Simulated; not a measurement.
Computed with an electronic-structure code on PBE0-D4/def2-TZVP structures; ΔE is electronic, products minus reactants. CCSD(T)/CBS is the MP2 limit (def2-TZVPP, def2-QZVPP) plus CCSD(T) − MP2 in def2-TZVPP, frozen cores. This one scheme is used for every species. Functionals use def2-TZVPP. One conformer a species, not always the lowest.

`BCC(C)N` + CH₄ → `BCC(C)C` + NH₃  (formal exchange of groups at a C–N bond)

```
             level  ΔE (kJ/mol)
              PBE0        -17.7
CCSD(T)/def2-TZVPP        -20.7
    MP2/def2-QZVPP        -24.1
    CCSD/CBS(def2)        -22.2
```

(1) What does CCSD(T)/CBS give? (Estimate.)

Largest T1 diagnostic among the species: 0.009.

Answers

(1) The program gave: -22.1 kJ/mol. The listed levels differ from it by 4.4, 1.4, -2.0, -0.1 kJ/mol.

In def2-TZVPP, CCSD(T) changes the Hartree–Fock value by −5.0 kJ/mol (the triples alone add +0.1 kJ/mol) and MP2 changes it by −7.5 kJ/mol.

CCSD(T)/CBS has its own doubt, a few kJ/mol and more with outer-core shells, so smaller differences from it don't rank the levels.

Wall times of runs on species here (4 to 16 atoms): PBE0-D4/def2-TZVPP single point (4 runs), 0.25 to 3.8 s each; CCSD(T)/def2-TZVPP single point (4 runs), 0.55 s to 17 min each. They ran on 2 to 4 threads of AMD EPYC 7R13 or Arm Neoverse V1 (where recorded). Some hosts were shared, and the program was a development build.
